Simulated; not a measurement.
Results of a calculation; reference values are marked as such.
Neutral plutonium, configuration [Rn] 5f6 7s2.

Level of theory: scalar-relativistic Kohn-Sham, HCTH/407, spin-polarised, spherical densities, point nucleus; open shells are filled with parallel spins first (spin-orbit coupling, left out, can overturn this in heavy ions) (a radial shooting solver on a logarithmic mesh with Libxc functionals).

Energy parts (eV):
| part | energy |
|---|---|
| total | -805086.19 |
| kinetic | 957128.90 |
| electron-nucleus | -2047611.27 |
| Hartree | 299186.77 |
| exchange-correlation | -13790.58 |

Orbitals (lengths in bohr, moments of r in powers of bohr; <r^-3> diverges for s and p1/2; r(max) is where P^2 peaks; r(90%) holds 90 % of the orbital's charge):
| orbital | occ. | eigenvalue (eV) | r(max) | <r^4> | r(90%) | <r^-3> |
|---|---|---|---|---|---|---|
| 1s up | 1 | -122378.1 | 0.007799 | 1.739e-07 | 0.0245 | - |
| 1s down | 1 | -122378.1 | 0.007799 | 1.739e-07 | 0.0245 | - |
| 2s up | 1 | -23084.66 | 0.04667 | 0.00002356 | 0.0867 | - |
| 2s down | 1 | -23084.63 | 0.04667 | 0.00002356 | 0.0867 | - |
| 2p up | 3 | -19020.52 | 0.04016 | 0.00002198 | 0.0851 | 52120 |
| 2p down | 3 | -19020.50 | 0.04016 | 0.00002198 | 0.0851 | 52120 |
| 3s up | 1 | -5871.131 | 0.1323 | 0.0008299 | 0.210 | - |
| 3s down | 1 | -5870.507 | 0.1323 | 0.0008298 | 0.210 | - |
| 3p up | 3 | -4749.463 | 0.1357 | 0.001008 | 0.221 | 12760 |
| 3p down | 3 | -4748.811 | 0.1357 | 0.001008 | 0.221 | 12760 |
| 3d up | 5 | -3813.231 | 0.1109 | 0.0007793 | 0.208 | 1390 |
| 3d down | 5 | -3812.715 | 0.1109 | 0.0007791 | 0.208 | 1390 |
| 4s up | 1 | -1514.593 | 0.2941 | 0.01656 | 0.442 | - |
| 4s down | 1 | -1514.174 | 0.2942 | 0.01656 | 0.442 | - |
| 4p up | 3 | -1148.452 | 0.3156 | 0.02328 | 0.482 | 3399 |
| 4p down | 3 | -1148.097 | 0.3156 | 0.02327 | 0.482 | 3398 |
| 4d up | 5 | -792.7579 | 0.3183 | 0.02901 | 0.511 | 339.2 |
| 4d down | 5 | -792.3683 | 0.3183 | 0.02897 | 0.511 | 339.1 |
| 4f up | 7 | -419.4616 | 0.2749 | 0.03216 | 0.525 | 76.62 |
| 4f down | 7 | -418.8542 | 0.2750 | 0.03203 | 0.525 | 76.62 |
| 5s up | 1 | -338.9185 | 0.6079 | 0.2916 | 0.901 | - |
| 5s down | 1 | -336.8417 | 0.6070 | 0.2881 | 0.898 | - |
| 5p up | 3 | -224.7212 | 0.6771 | 0.4858 | 1.03 | 821.6 |
| 5p down | 3 | -221.9200 | 0.6755 | 0.4785 | 1.02 | 831.0 |
| 5d up | 5 | -107.9187 | 0.7628 | 0.9852 | 1.23 | 67.13 |
| 5d down | 5 | -104.3456 | 0.7594 | 0.9713 | 1.22 | 68.23 |
| 5f up | 6 | -3.6319 | 0.9884 | 15.38 | 2.25 | 6.656 |
| 5f down | 0 | -0.0205 | 0.9854 | 189.9 | 2.81 | 6.014 |
| 6s up | 1 | -50.7137 | 1.289 | 7.068 | 2.00 | - |
| 6s down | 1 | -46.8145 | 1.295 | 7.491 | 2.03 | - |
| 6p up | 3 | -23.6403 | 1.550 | 18.33 | 2.54 | 129.2 |
| 6p down | 3 | -20.7420 | 1.571 | 20.88 | 2.62 | 119.3 |
| 7s up | 1 | -3.9461 | 3.418 | 632.5 | 6.25 | - |
| 7s down | 1 | -3.5600 | 3.627 | 757.0 | 6.52 | - |

The highest occupied level is 7s down at -3.560 eV. Summed over all electrons, <r^2> = 98.78 bohr^2, which gives a Langevin (diamagnetic) susceptibility term of -78.2 x 10^-6 cm^3/mol. The density falls to 0.001 e/bohr^3 at r = 5.20 bohr. Spin moment in Bohr magnetons: 6.

The calculation behind this took 0.54 s on one thread (processor not recorded).
